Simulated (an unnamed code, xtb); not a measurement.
## Two isomers of C3H7GeNO

We compare a, `C[O][Ge@H]([CH3])[C]#N`, a singlet, with b, `CC[O][GeH2][C]#N`, a singlet. Both are isolated molecules in the gas phase, relaxed with r2SCAN-D4/def2-SVP, each in the lowest conformer that the search found.

Quicker runs give these differences E(b) − E(a): GFN2-xTB −4.3 kcal/mol; HF/STO-3G +5.7 kcal/mol (at GFN2-xTB geometries); r2SCAN-D4/def2-SVP//GFN2-xTB +6.4 kcal/mol.

Task: Estimate E(b) − E(a) at the level CCSD(T)/def2-SVP + ΔMP2/def2-TZVPP.

Result: Calculated at CCSD(T)/def2-SVP + ΔMP2/def2-TZVPP: E(b) − E(a) = +7.6 kcal/mol, so structure a lies lower.

Level by level:

```json
{"level": "GFN2-xTB", "geometry": "GFN2-xTB", "E(b) − E(a) (kcal/mol)": "−4.3", "departure from the last row (kcal/mol)": "−11.9", "job, with rough time for the two": "optimisation"}
{"level": "HF/STO-3G", "geometry": "GFN2-xTB", "E(b) − E(a) (kcal/mol)": "+5.7", "departure from the last row (kcal/mol)": "−1.9", "job, with rough time for the two": "single point, 0.36 s"}
{"level": "r2SCAN-D4/def2-SVP//GFN2-xTB", "geometry": "GFN2-xTB", "E(b) − E(a) (kcal/mol)": "+6.4", "departure from the last row (kcal/mol)": "−1.2", "job, with rough time for the two": "single point, 3.2 s"}
{"level": "r2SCAN-D4/def2-SVP", "geometry": "r2SCAN-D4/def2-SVP", "E(b) − E(a) (kcal/mol)": "+5.7", "departure from the last row (kcal/mol)": "−1.9", "job, with rough time for the two": "optimisation, 47 s"}
{"level": "HF/def2-SVP", "geometry": "r2SCAN-D4/def2-SVP", "E(b) − E(a) (kcal/mol)": "+5.0", "departure from the last row (kcal/mol)": "−2.6", "job, with rough time for the two": "part of the CCSD(T) run"}
{"level": "MP2/def2-SVP", "geometry": "r2SCAN-D4/def2-SVP", "E(b) − E(a) (kcal/mol)": "+5.1", "departure from the last row (kcal/mol)": "−2.5", "job, with rough time for the two": "part of the CCSD(T) run"}
{"level": "CCSD(T)/def2-SVP", "geometry": "r2SCAN-D4/def2-SVP", "E(b) − E(a) (kcal/mol)": "+4.3", "departure from the last row (kcal/mol)": "−3.3", "job, with rough time for the two": "single point"}
{"level": "CCSD(T)/def2-SVP + ΔMP2/def2-TZVPP", "geometry": "r2SCAN-D4/def2-SVP", "E(b) − E(a) (kcal/mol)": "+7.6", "departure from the last row (kcal/mol)": "", "job, with rough time for the two": "single point, 60 s"}
```

As drawn, b has 1 C–C, 1 Ge–H in place of 1 C–Ge, 1 C–H.

GFN2-xTB puts the two in the other order. The largest departure from CCSD(T)/def2-SVP + ΔMP2/def2-TZVPP is that of GFN2-xTB, 11.9 kcal/mol. The last row adds to CCSD(T) the change of the MP2 difference between the two basis sets, here +3.3 kcal/mol, a large step that makes the value less sure.

With thermal terms from frequencies at re-optimised GFN2-xTB minima (ideal gas, soft modes damped towards free rotors, one conformer each, 298.15 K, 1 atm): the zero-point term adds 0.0 kcal/mol; ΔH is +7.1 and ΔG +8.3 kcal/mol.

The correlated steps freeze 14 core orbitals; the filled d shell of Ge is correlated, in a basis made for valence electrons. Mirror images aren't counted in ΔG. Run with the unnamed code, xtb 6.7.1; the last row on 4 threads of Arm Neoverse V2 on a shared host.
